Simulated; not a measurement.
`CC[O][Zr]([OH])([F])[Cl]` + H₂S → `[OH][Zr]([F])([SH])[Cl]` + `CCO`  (ligand exchange at a Zr–O bond)

Isolated molecules relaxed with PBE0-D4/def2-TZVP; ΔE leaves out vibrations. CCSD(T)/CBS is the MP2 limit (def2-TZVPP, def2-QZVPP) plus CCSD(T) − MP2 in def2-TZVPP, frozen cores. This one scheme is used for every species. Functionals use def2-TZVPP. B3LYP here is the variant with VWN-RPA as its local correlation; programs differ in this. Elements past krypton have def2 core potentials. For Zr outer-core shells are correlated without core-valence functions, which leaves a few kJ/mol of doubt a bond. Each species was taken in one conformer, which may not be the lowest.

Problem. Is it downhill or uphill in electronic energy at CCSD(T)/CBS, and by how much? (Best estimate.)

Solution. Computed: Uphill: ΔE = +0.57 eV.

Problem. What do these levels give: r2SCAN-D4, B3LYP-D4, ωB97X-V, ωB97M-V, B2PLYP, PBE, PBE0, CCSD/def2-TZVPP, MP2/def2-QZVPP, SCS-MP2/def2-QZVPP, MP2/CBS(def2), CCSD/CBS(def2)? (Best estimate.)

Solution. Computed: r2SCAN-D4 0.52, B3LYP-D4 0.60, ωB97X-V 0.61, ωB97M-V 0.57, B2PLYP 0.60, PBE 0.48, PBE0 0.48, CCSD/def2-TZVPP 0.62, MP2/def2-QZVPP 0.58, SCS-MP2/def2-QZVPP 0.61, MP2/CBS(def2) 0.56, CCSD/CBS(def2) 0.59 eV.

Largest T1 diagnostic among the species: 0.017.

Wall-clock times of runs on species here (3 to 13 atoms): PBE0-D4/def2-TZVPP single point (4 runs), 0.25 to 4.6 s each on 2 threads, plus one NVIDIA H100 GPU for one of the runs; PBE0-D4/def2-TZVP vibrational analysis (3 runs), 2.9 to 82 s each on 2 threads, plus one NVIDIA H100 GPU for one of the runs. The processor was AMD EPYC 7R13 (where recorded). Some hosts and some GPUs were shared, and the program was a development build.
